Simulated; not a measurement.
The numbers below are computed, except where a source is named.
Excited configurations of neutral uranium: one electron is placed in a higher orbital outside [Rn] 5f3 7s2. The ground configuration is [Rn] 5f3 6d1 7s2. Level of theory: scalar-relativistic Kohn-Sham, PBE, spin-polarised, spherical densities, finite nucleus; open shells are filled with parallel spins first (spin-orbit coupling, left out, can overturn this in heavy ions); Fermi nuclear charge, rms radius 5.8571 fm (a radial shooting solver on a logarithmic mesh with Libxc functionals). Excitation = E - E(ground); binding = E(ion) - E, where the ion is the core of charge +1; n* = 1/sqrt(2 binding) in atomic units, and the quantum defect is n - n*.

outer orbital,excitation (eV),binding (eV),quantum defect,eigenvalue (eV),<r> (bohr)
6f,4.738,0.989,2.290,-0.468,15.97
7p,1.757,3.970,5.149,-2.181,5.441
7d,4.138,1.589,4.073,-0.809,11.00
7f,5.020,0.706,2.610,-0.401,26.93

The Delta-SCF ionisation energy is 5.726 eV (NIST Atomic Spectra Database: 6.194 eV, measured). Self-interaction in the functional shifts the binding energies and quantum defects, so they are the method's values and not measured ones. Open shells are spherical and high-spin; term and fine-structure splittings are not resolved. Spin-orbit splitting is averaged out at the scalar-relativistic level.

Timing: 6 timed runs behind this took 0.35 to 0.69 s of wall time each (median 0.41 s), on one thread (processor not recorded).
